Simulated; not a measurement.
Born–Oppenheimer molecular dynamics of GeH6O2 (9 atoms, charge 0, multiplicity 1). It starts at the highest image of a converged band. Of that band: The profile has 2 maxima (images 3, 5) with wells between them (image 4): this band takes more than one step, which may be the mechanism or a detour left from its start path. Neighbouring images differ by up to 1.7 eV, so the band resolves the path poorly. A vibrational analysis at the climbing image gives one clearly imaginary mode, 1178i cm⁻¹: a first-order saddle point.

Computed with RKS r2SCAN-D4/def2-SVP.

- ensemble: NVE (velocity Verlet)
- time step: 0.5 fs
- steps asked: 200
- starting velocities drawn for: 100 K
- seed: 9724

First frame:

```xyz
9
Properties=species:S:1:pos:R:3
Ge 0.070 -0.292 0.003
O -0.318 -0.850 1.918
H -0.375 -1.814 2.025
H 1.113 -0.968 -0.888
H -0.279 1.194 -0.118
O -1.353 -1.233 -0.586
H -2.178 -0.946 -0.172
H 1.469 0.097 1.206
H 0.773 -0.427 1.860
```

(1) What does the run give?

(2) What happens to the structure?

(3) How do temperature and energy run in time?

## Answers

(1) All steps were run.

```json
{"steps done": "200", "time covered": "100 fs", "mean temperature over the second half": "1585 K", "spread of the potential energy over the second half": "11.1 meV per atom", "mean potential energy of the second half above the start": "-149.3 meV per atom"}
```

The conserved energy stayed within 0.1 meV per atom of its start (net change -0.095 meV per atom), so the integration is sound. The kinetic energy rose, since the run started high on the potential surface and went downhill. It ends in pieces (GeH4O2 + H2), so much of that is their flight and rotation, not heat. A run of 0.1 ps of so small a system gives no equilibrium averages. The orbitals stay closed-shell, which can raise the energy where a bond breaks towards radicals; this wasn't checked here.

(2) Between its relaxed ends the band would form Ge1–H8, O2–H9 and break Ge1–O2, H8–H9. These pairs go: Ge1–H8 1.89 → 10.26 Å, O2–H9 1.17 → 9.56 Å, Ge1–O2 2.03 → 1.78 Å, H8–H9 1.09 → 0.75 Å. In the last frame they stand as before the step (other bonds may differ from the relaxed reactants and products). It ends as GeH4O2 + H2. Pairs count as bonded within 1.25 times the sum of covalent radii (0.12 Å more for H–H). Another seed would give other details.

(3) 
```tsv
time (fs)	T (K)	potential energy less start (eV)	conserved less start (meV/atom)
0	100	0.000	0.00
3	73	0.025	0.03
6	57	0.039	0.03
9	81	0.018	0.01
12	129	-0.026	0.05
15	311	-0.191	0.03
18	651	-0.498	0.03
21	1092	-0.897	-0.02
24	1437	-1.210	-0.08
27	1621	-1.377	-0.07
30	1663	-1.414	0.02
33	1623	-1.378	0.04
36	1544	-1.307	-0.02
39	1480	-1.249	-0.05
42	1498	-1.265	-0.01
45	1609	-1.365	0.04
48	1730	-1.475	0.00
51	1763	-1.505	-0.04
54	1720	-1.466	-0.05
57	1647	-1.400	-0.02
60	1576	-1.335	0.05
63	1544	-1.306	0.03
66	1551	-1.313	-0.03
69	1573	-1.333	-0.05
72	1598	-1.355	0.01
75	1646	-1.399	0.04
78	1701	-1.449	-0.01
81	1708	-1.456	-0.05
84	1626	-1.381	-0.06
87	1466	-1.236	0.00
90	1340	-1.121	0.07
93	1373	-1.152	0.02
96	1516	-1.281	-0.06
99	1633	-1.388	-0.06
```

Time of the run: 7.5 min on 2 threads of Arm Neoverse V1 (shared host), peak memory 0.14 GiB.
